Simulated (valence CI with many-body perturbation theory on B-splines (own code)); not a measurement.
# E1 transitions of Rn LIV

Computed by valence CI with perturbative core correlation (CI+MBPT): five valence electrons over a frozen Dirac-Fock core [Ar] 3d10, a basis of 9 s, 9 p, 8 d, 6 f, 3 g, 1 h functions for each j, with the one-electron correlation potential Σ1, the two-electron term Σ2, the three-electron term Σ3, Breit, model QED; selected CI, second order for the rest (own B-spline code, finite nucleus).

The last digits are not significant, and no measured levels were compared; by estimate large intervals hold to a few tenths of a per cent, small ones and those within an open d or f shell to about a per cent. Among the levels kept, up to 350 cm⁻¹ of a level comes from second order outside the variational space, and about a tenth of that is noise between levels of different J, which matters for small intervals.

Lines 1 to 50 of 208 in falling wavelength, among levels below 635.65 eV, chosen from the strongest by gf and those to the six lowest levels. Wavelengths and rates use the calculated energies. Electric multipoles are in the length gauge, E1 and E2 with the static RPA response of the core. Weak lines are less certain than strong ones. Lines between different terms over intervals too small for the method are left out, as are lines whose strength nearly cancels. The highest levels of a list are the least certain.

Levels are named by their leading jj configuration (3d3/2^4 stands for four electrons in 3d with j = 3/2), which in mixed levels can hold well under half, so a name can repeat and another be missing. Letters in brackets count levels of one name in rising energy.

| λ vac (Å) | Upper | Lower | A (s⁻¹) | S (a.u.) with core polarisation | S without |
| --- | --- | --- | --- | --- | --- |
| 1400 | (4s^2 4p1/2 4p3/2^2) J=3/2 | (4s^2 4p1/2^2 4d3/2) J=3/2 | 6.18e+02 | 3.34e-06 | 3.62e-06 |
| 797.9 | (4s^2 4p1/2 4p3/2^2) J=5/2 | (4s^2 4p1/2^2 4d3/2) J=3/2 | 2.00e+05 | 3.00e-04 | 3.18e-04 |
| 514.2 | (4s^2 4p1/2 4p3/2^2) J=1/2 | (4s^2 4p1/2^2 4d3/2) J=3/2 | 9.45e+03 | 1.27e-06 | 1.29e-06 |
| 327.7 | (4s^2 4p1/2^2 4d5/2) J=5/2 | (4s^2 4p1/2 4p3/2^2) J=5/2 | 3.34e+06 | 3.48e-04 | 3.68e-04 |
| 278.5 | (4s^2 4p1/2^2 4d5/2) J=5/2 | (4s^2 4p1/2 4p3/2^2) J=3/2 | 3.03e+06 | 1.94e-04 | 2.06e-04 |
| 122.2 | (4s 4p1/2^2 4p3/2 4d3/2) J=3/2 [a] | (4s^2 4p1/2 4p3/2 4d3/2) J=1/2 [b] | 1.73e+09 | 6.25e-03 | 6.62e-03 |
| 121.9 | (4s 4p1/2^2 4p3/2 4d3/2) J=5/2 [a] | (4s^2 4p1/2 4p3/2 4d3/2) J=3/2 [b] | 4.50e+09 | 2.41e-02 | 2.55e-02 |
| 112.1 | (4s 4p1/2^2 4p3/2 4d3/2) J=7/2 | (4s^2 4p1/2 4p3/2 4d3/2) J=5/2 [b] | 1.15e+10 | 6.36e-02 | 6.73e-02 |
| 105.8 | (4s 4p1/2^2 4p3/2 4d5/2) J=3/2 [a] | (4s^2 4p1/2 4p3/2 4d5/2) J=1/2 | 1.42e+09 | 3.32e-03 | 3.51e-03 |
| 104.8 | (4s 4p1/2^2 4p3/2 4d3/2) J=3/2 [b] | (4s^2 4p1/2 4p3/2 4d3/2) J=1/2 [b] | 4.30e+09 | 9.76e-03 | 1.03e-02 |
| 103.8 | (4s 4p1/2^2 4p3/2 4d3/2) J=3/2 [b] | (4s^2 4p1/2 4p3/2 4d3/2) J=3/2 [b] | 1.06e+10 | 2.34e-02 | 2.47e-02 |
| 103.0 | (4s 4p1/2^2 4p3/2 4d5/2) J=9/2 | (4s^2 4p1/2 4p3/2 4d5/2) J=9/2 | 1.32e+10 | 7.10e-02 | 7.51e-02 |
| 102.0 | (4s 4p1/2 4p3/2^3) J=3/2 [a] | (4s^2 4p3/2^3) J=3/2 | 2.31e+09 | 4.84e-03 | 5.12e-03 |
| 101.9 | (4s 4p1/2^2 4p3/2 4d3/2) J=3/2 [b] | (4s^2 4p1/2 4p3/2 4d3/2) J=5/2 [b] | 2.16e+09 | 4.51e-03 | 4.76e-03 |
| 101.9 | (4s 4p1/2^2 4p3/2 4d5/2) J=7/2 [a] | (4s^2 4p1/2 4p3/2 4d5/2) J=7/2 [b] | 8.25e+09 | 3.45e-02 | 3.64e-02 |
| 101.4 | (4s 4p1/2^2 4p3/2 4d3/2) J=5/2 [a] | (4s^2 4p1/2 4p3/2 4d3/2) J=7/2 | 3.77e+09 | 1.16e-02 | 1.23e-02 |
| 101.0 | (4s 4p1/2^2 4p3/2 4d5/2) J=7/2 [a] | (4s^2 4p1/2 4p3/2 4d5/2) J=5/2 [b] | 1.20e+10 | 4.87e-02 | 5.14e-02 |
| 99.59 | (4s 4p1/2^2 4p3/2^2) J=5/2 | (4s^2 4p1/2 4p3/2^2) J=5/2 | 1.50e+10 | 4.37e-02 | 4.62e-02 |
| 97.98 | (4s 4p1/2^2 4p3/2 4d3/2) J=1/2 [b] | (4s^2 4p1/2 4p3/2 4d3/2) J=1/2 [b] | 1.60e+10 | 1.48e-02 | 1.57e-02 |
| 97.12 | (4s 4p1/2^2 4p3/2 4d3/2) J=1/2 [b] | (4s^2 4p1/2 4p3/2 4d3/2) J=3/2 [b] | 7.65e+09 | 6.92e-03 | 7.31e-03 |
| 96.91 | (4s 4p1/2^2 4p3/2 4d3/2) J=5/2 [b] | (4s^2 4p1/2 4p3/2 4d3/2) J=3/2 [b] | 2.58e+09 | 6.97e-03 | 7.36e-03 |
| 96.84 | (4s 4p1/2^2 4p3/2 4d5/2) J=9/2 | (4s^2 4p1/2 4p3/2 4d5/2) J=7/2 [a] | 2.57e+10 | 1.15e-01 | 1.22e-01 |
| 96.66 | (4s 4p1/2^2 4p3/2 4d3/2) J=5/2 [a] | (4s^2 4p1/2 4p3/2 4d3/2) J=3/2 [a] | 6.26e+09 | 1.67e-02 | 1.77e-02 |
| 96.20 | (4s 4p1/2^2 4p3/2 4d3/2) J=7/2 | (4s^2 4p1/2 4p3/2 4d3/2) J=7/2 | 1.84e+10 | 6.46e-02 | 6.83e-02 |
| 96.13 | (4s 4p1/2^2 4p3/2 4d3/2) J=3/2 [a] | (4s^2 4p1/2 4p3/2 4d3/2) J=1/2 [a] | 3.81e+09 | 6.68e-03 | 7.06e-03 |
| 96.05 | (4s 4p1/2^2 4p3/2 4d3/2) J=3/2 [a] | (4s^2 4p1/2 4p3/2 4d3/2) J=3/2 [a] | 1.50e+10 | 2.63e-02 | 2.78e-02 |
| 95.98 | (4s 4p1/2^2 4p3/2 4d3/2) J=5/2 [a] | (4s^2 4p1/2 4p3/2 4d3/2) J=5/2 [a] | 1.85e+10 | 4.84e-02 | 5.11e-02 |
| 95.93 | (4s 4p1/2^2 4p3/2 4d3/2) J=1/2 [a] | (4s^2 4p1/2 4p3/2 4d3/2) J=1/2 [a] | 2.26e+10 | 1.97e-02 | 2.08e-02 |
| 95.89 | (4s 4p1/2^2 4p3/2 4d5/2) J=5/2 [a] | (4s^2 4p1/2 4p3/2 4d5/2) J=5/2 [a] | 1.95e+10 | 5.10e-02 | 5.39e-02 |
| 95.85 | (4s 4p1/2^2 4p3/2 4d3/2) J=1/2 [a] | (4s^2 4p1/2 4p3/2 4d3/2) J=3/2 [a] | 9.65e+09 | 8.39e-03 | 8.86e-03 |
| 95.38 | (4s 4p1/2^2 4p3/2 4d3/2) J=3/2 [a] | (4s^2 4p1/2 4p3/2 4d3/2) J=5/2 [a] | 1.49e+10 | 2.56e-02 | 2.70e-02 |
| 95.22 | (4s 4p1/2^2 4p3/2 4d3/2) J=5/2 [b] | (4s^2 4p1/2 4p3/2 4d3/2) J=5/2 [b] | 1.18e+10 | 3.01e-02 | 3.18e-02 |
| 95.17 | (4s 4p1/2^2 4p3/2 4d5/2) J=7/2 [b] | (4s^2 4p1/2 4p3/2 4d5/2) J=7/2 [b] | 7.34e+09 | 2.50e-02 | 2.64e-02 |
| 94.89 | (4s 4p1/2^2 4p3/2 4d5/2) J=1/2 | (4s^2 4p1/2 4p3/2 4d5/2) J=1/2 | 4.48e+09 | 3.77e-03 | 3.99e-03 |
| 94.52 | (4s 4p1/2^2 4p3/2^2) J=5/2 | (4s^2 4p1/2 4p3/2^2) J=3/2 | 2.18e+10 | 5.44e-02 | 5.75e-02 |
| 94.41 | (4s 4p1/2^2 4p3/2 4d5/2) J=7/2 [b] | (4s^2 4p1/2 4p3/2 4d5/2) J=5/2 [b] | 1.14e+10 | 3.79e-02 | 4.00e-02 |
| 94.04 | (4s 4p1/2^2 4p3/2 4d5/2) J=5/2 [a] | (4s^2 4p1/2 4p3/2 4d5/2) J=3/2 [a] | 2.51e+10 | 6.19e-02 | 6.54e-02 |
| 93.76 | (4s 4p1/2 4p3/2^3) J=5/2 | (4s^2 4p3/2^3) J=3/2 | 2.49e+10 | 6.07e-02 | 6.42e-02 |
| 93.55 | (4s 4p1/2^2 4p3/2 4d5/2) J=1/2 | (4s^2 4p1/2 4p3/2 4d5/2) J=3/2 [b] | 3.98e+10 | 3.22e-02 | 3.40e-02 |
| 92.57 | (4s 4p1/2^2 4p3/2 4d5/2) J=3/2 [b] | (4s^2 4p1/2 4p3/2 4d5/2) J=1/2 | 2.23e+10 | 3.49e-02 | 3.69e-02 |
| 92.05 | (4s 4p1/2^2 4p3/2^2) J=1/2 | (4s^2 4p1/2 4p3/2^2) J=1/2 | 4.85e+10 | 3.74e-02 | 3.95e-02 |
| 91.30 | (4s 4p1/2^2 4p3/2 4d5/2) J=3/2 [b] | (4s^2 4p1/2 4p3/2 4d5/2) J=3/2 [b] | 2.93e+10 | 4.40e-02 | 4.64e-02 |
| 91.29 | (4s 4p1/2^2 4p3/2 4d3/2) J=7/2 | (4s^2 4p1/2 4p3/2 4d3/2) J=5/2 [a] | 4.24e+09 | 1.27e-02 | 1.35e-02 |
| 90.72 | (4s 4p1/2^2 4p3/2 4d5/2) J=3/2 [a] | (4s^2 4p1/2 4p3/2 4d5/2) J=5/2 [a] | 3.59e+10 | 5.29e-02 | 5.59e-02 |
| 90.71 | (4s 4p1/2^2 4p3/2^2) J=3/2 | (4s^2 4p1/2 4p3/2^2) J=1/2 | 1.81e+07 | 2.67e-05 | 2.78e-05 |
| 89.37 | (4s 4p1/2^2 4p3/2 4d5/2) J=7/2 [a] | (4s^2 4p1/2 4p3/2 4d5/2) J=9/2 | 1.54e+10 | 4.35e-02 | 4.60e-02 |
| 89.06 | (4s 4p1/2^2 4p3/2 4d5/2) J=3/2 [a] | (4s^2 4p1/2 4p3/2 4d5/2) J=3/2 [a] | 1.06e+10 | 1.47e-02 | 1.56e-02 |
| 87.34 | (4s 4p1/2^2 4p3/2 4d5/2) J=5/2 [b] | (4s^2 4p1/2 4p3/2 4d5/2) J=7/2 [b] | 4.95e+10 | 9.77e-02 | 1.03e-01 |
| 86.70 | (4s 4p1/2^2 4p3/2 4d5/2) J=5/2 [b] | (4s^2 4p1/2 4p3/2 4d5/2) J=5/2 [b] | 1.74e+10 | 3.35e-02 | 3.54e-02 |
| 85.36 | (4s 4p1/2^2 4p3/2^2) J=3/2 | (4s^2 4p1/2 4p3/2^2) J=5/2 | 5.82e+10 | 7.14e-02 | 7.54e-02 |

Cost: the run behind this took 3.8 min on one thread of Arm Neoverse V1. The host was shared, so the time is rough.
